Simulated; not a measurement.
Consider the redistribution: `C[O][Sn][F]` + `[OH][Al]([F])[SiH3]` → `C[O][Sn][OH]` + `[F][Al]([F])[SiH3]`.

Isolated molecules relaxed with PBE0-D4/def2-TZVP; ΔE leaves out vibrations. CBS: MP2 limit from def2 TZ/QZ plus the TZ coupled-cluster correction, frozen cores. DFT in def2-TZVPP. HSE06 is defined as in plane-wave codes. def2 core potentials past Kr. For Sn outer-core shells are correlated without core-valence functions, which leaves a few kJ/mol of doubt a bond. Each species was taken in one conformer, which may not be the lowest.

`C[O][Sn][F]`:

Cartesian coordinates in Å:
```
C 0.287 0.447 0.675
O 0.655 0.415 -0.684
Sn -0.106 -0.676 -2.121
F -1.430 -1.589 -1.016
H -0.542 -0.231 0.901
H 1.145 0.168 1.295
H -0.009 1.465 0.949
```

`[OH][Al]([F])[SiH3]`:

Cartesian coordinates in Å:
```
O -1.029 0.451 1.896
Al -0.352 -0.575 0.742
F -0.367 -2.207 0.997
Si 0.635 0.379 -1.266
H -1.433 0.170 2.715
H -0.343 1.265 -1.954
H 1.827 1.198 -0.912
H 1.061 -0.682 -2.218
```

`C[O][Sn][OH]`:

```xyz
8

C     0.070   -0.104   -1.044
O    -0.899   -0.808   -0.319
Sn   -1.199   -0.755    1.639
O     0.233    0.528    2.117
H     1.093   -0.363   -0.738
H    -0.026   -0.352   -2.106
H    -0.045    0.985   -0.949
H     0.772    0.870    1.400
```

`[F][Al]([F])[SiH3]`:

Z-matrix (Å, degrees):
```
Si
Al 1 2.431
H 1 1.488 2 109.6
H 1 1.486 2 111.0 3 -120.5
H 1 1.488 2 109.7 3 118.9
F 2 1.644 1 120.8 3 -59.9
F 2 1.643 1 122.2 3 120.1
```

```json
{"level": "r2SCAN-D4", "ΔE (kJ/mol)": "3.6", "difference from CCSD(T)/CBS": "4.7"}
{"level": "r2SCAN0-D4", "ΔE (kJ/mol)": "2.8", "difference from CCSD(T)/CBS": "3.9"}
{"level": "ωB97X-V", "ΔE (kJ/mol)": "4.5", "difference from CCSD(T)/CBS": "5.6"}
{"level": "r2SCAN", "ΔE (kJ/mol)": "3.8", "difference from CCSD(T)/CBS": "4.9"}
{"level": "PBE0", "ΔE (kJ/mol)": "3.5", "difference from CCSD(T)/CBS": "4.6"}
{"level": "HSE06", "ΔE (kJ/mol)": "3.4", "difference from CCSD(T)/CBS": "4.5"}
{"level": "MP2/def2-SVP", "ΔE (kJ/mol)": "1.7", "difference from CCSD(T)/CBS": "2.8"}
{"level": "MP2/def2-TZVPP", "ΔE (kJ/mol)": "-3.9", "difference from CCSD(T)/CBS": "-2.8"}
{"level": "SCS-MP2/def2-TZVPP", "ΔE (kJ/mol)": "-2.1", "difference from CCSD(T)/CBS": "-1.0"}
{"level": "HF/def2-QZVPP", "ΔE (kJ/mol)": "4.1", "difference from CCSD(T)/CBS": "5.2"}
{"level": "CCSD(T)/CBS", "ΔE (kJ/mol)": "-1.1", "difference from CCSD(T)/CBS": "0"}
```

Largest T1 diagnostic among the species: 0.017.

At CCSD(T), def2-SVP lies +3.1 kJ/mol from the extrapolated value and def2-TZVPP −1.5 kJ/mol. Leaving LDA and LC-ωPBE aside and taking each functional with its dispersion term where it has one, the values, not all of them listed here, spread over 5.3 kJ/mol, from PBE-QIDH to CAM-B3LYP-D4. In def2-TZVPP, CCSD(T) changes the Hartree–Fock value by −6.8 kJ/mol (the triples alone add −0.8 kJ/mol) and MP2 changes it by −8.1 kJ/mol.

CCSD(T)/CBS has its own doubt, a few kJ/mol and more with outer-core shells, so smaller differences from it don't rank the levels.

Wall-clock times of runs on species here (7 to 8 atoms): LC-wPBE/def2-TZVPP single point (3 runs), 2.4 to 2.8 s each; CAM-B3LYP-D4/def2-TZVPP single point (4 runs), 2.9 to 3.5 s each; r2SCAN-D4/def2-TZVPP single point (4 runs), 3.7 to 5.5 s each; wB97X-V/def2-TZVPP single point (4 runs), 6.5 to 9 s each; PBE0-D4/def2-TZVP relaxation (4 runs), 18 to 95 s each; PBE0-D4/def2-TZVP vibrational analysis (4 runs), 77 s to 2.2 min each. They ran on 2 threads of AMD EPYC 7R13 or Arm Neoverse V1 (where recorded). Some hosts were shared, and the program was a development build.
